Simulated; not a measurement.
Consider the redistribution: `CB[SiH](F)F` + `FC/C=C/[SiH3]` → `F[SiH](F)/C=C\[SiH3]` + `CBCF`.

Program: an electronic-structure code. Geometries: PBE0-D4/def2-TZVP. ΔE: electronic, gas phase. CCSD(T)/CBS is the MP2 limit (def2-TZVPP, def2-QZVPP) plus CCSD(T) − MP2 in def2-TZVPP, frozen cores. Double bonds are as drawn, so ΔE can hold a change between cis and trans. DFT in def2-TZVPP. B3LYP here is the variant with VWN-RPA as its local correlation; programs differ in this. Each species was taken in one conformer, which may not be the lowest.

```tsv
level	ΔE (kJ/mol)	difference from CCSD(T)/CBS
PBE-D4	-45.5	4.7
r2SCAN-D4	-50.6	-0.4
PBE0-D4	-46.1	4.1
B3LYP-D4	-51.5	-1.3
ωB97X-V	-46.6	3.6
ωB97M-V	-54.4	-4.2
B2PLYP	-49.1	1.1
PBE	-42.5	7.7
r2SCAN	-49.9	0.3
PBE0	-43.5	6.7
B3LYP	-46.5	3.7
HF/def2-TZVPP	-45.1	5.1
MP2/def2-TZVPP	-52.3	-2.1
SCS-MP2/def2-TZVPP	-49.9	0.3
CCSD/def2-TZVPP	-47.9	2.3
CCSD(T)/def2-TZVPP	-48.8	1.4
HF/def2-QZVPP	-45.6	4.6
MP2/def2-QZVPP	-53.3	-3.1
SCS-MP2/def2-QZVPP	-50.9	-0.7
HF/CBS(def2)	-45.6	4.6
MP2/CBS(def2)	-53.8	-3.6
CCSD/CBS(def2)	-49.4	0.8
CCSD(T)/CBS	-50.2	0
```

Largest T1 diagnostic among the species: 0.012.

The D4 term adds −5.0 kJ/mol with B3LYP and −2.7 kJ/mol with PBE0; it sums over pairs of atoms, weighted by their polarisabilities, and B3LYP, whose exchange is more repulsive, gets the larger term. In def2-TZVPP, CCSD(T) changes the Hartree–Fock value by −3.7 kJ/mol (the triples alone add −0.8 kJ/mol) and MP2 changes it by −7.2 kJ/mol.

CCSD(T)/CBS has its own doubt, a few kJ/mol and more with outer-core shells, so smaller differences from it don't rank the levels.

Wall-clock times of runs on species here (10 to 12 atoms): PBE-D4/def2-TZVPP single point (4 runs), 2 to 2.6 s each on 2 to 4 threads, plus one NVIDIA H100 GPU for one of the runs; PBE0-D4/def2-TZVP vibrational analysis (2 runs), 92 s to 2.7 min each on 2 to 4 threads. They ran on various AMD EPYC, Arm Neoverse and Intel Xeon processors. The hosts and some GPUs were shared with other jobs. The program was a development build.
